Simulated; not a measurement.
Species: neutral tungsten. Configuration: [Xe] 4f14 5d4 6s2.

Method: scalar-relativistic Kohn-Sham, RPBE, spin-polarised, spherical densities, finite nucleus; open shells are filled with parallel spins first (spin-orbit coupling, left out, can overturn this in heavy ions); Fermi nuclear charge, rms radius 5.3658 fm; computed with a radial shooting solver on a logarithmic mesh with Libxc functionals.

Energy parts (hartree):
total: -16140.5659
kinetic: 17778.3918
electron-nucleus: -39902.8141
Hartree: 6307.1122
exchange-correlation: -323.2558

Orbitals (lengths in bohr, moments of r in powers of bohr):
orbital  occ.  eigenvalue (hartree)       <r^4>
1s down     1             -2553.052   5.818e-07
1s up       1             -2553.052   5.818e-07
2s up       1             -440.6725  0.00008753
2s down     1             -440.6665  0.00008753
2p up       3             -385.4484  0.00006873
2p down     3             -385.4438  0.00006873
3s up       1             -101.4814    0.003217
3s down     1             -101.4800    0.003217
3p up       3             -85.12051    0.003462
3p down     3             -85.11886    0.003461
3d up       5             -66.28840    0.002676
3d down     5             -66.28466    0.002676
4s up       1             -20.92702     0.07550
4s down     1             -20.92223     0.07551
4p up       3             -15.55902      0.1007
4p down     3             -15.55475      0.1006
4d up       5              -8.75018      0.1484
4d down     5              -8.74512      0.1480
5s up       1              -2.91544       2.456
5s down     1              -2.86042       2.379
5p up       3              -1.60900       4.952
5p down     3              -1.53320       4.783
4f up       7              -1.21029      0.5326
4f down     7              -1.19816      0.5012
6s up       1              -0.22803       196.6
5d up       4              -0.19494       52.57
6s down     1              -0.17059       291.3
5d down     0              -0.10411       95.90

The highest occupied level is 6s down at -4.642 eV. The electron density at the nucleus is 1.517e+06 e/bohr^3 (large components only). The spin density at the nucleus is 1.26 e/bohr^3 (1s 0.02, 2s -1.20, 3s 0.20, 4s 1.45, 5s -17.58, 6s 18.38). For comparison, the ionisation energy in NIST's Atomic Spectra Database is 7.864 eV (measured). In exact Kohn-Sham theory the highest level is minus the ionisation energy, but local and semilocal functionals leave it too shallow, through self-interaction and a potential that decays too fast; potentials with the right tail come closer.

Run on one thread of a shared host, so times are rough (Arm Neoverse V2): 0.29 s of CPU time, 0.29 s wall, 16 iterations on 2440 mesh points.
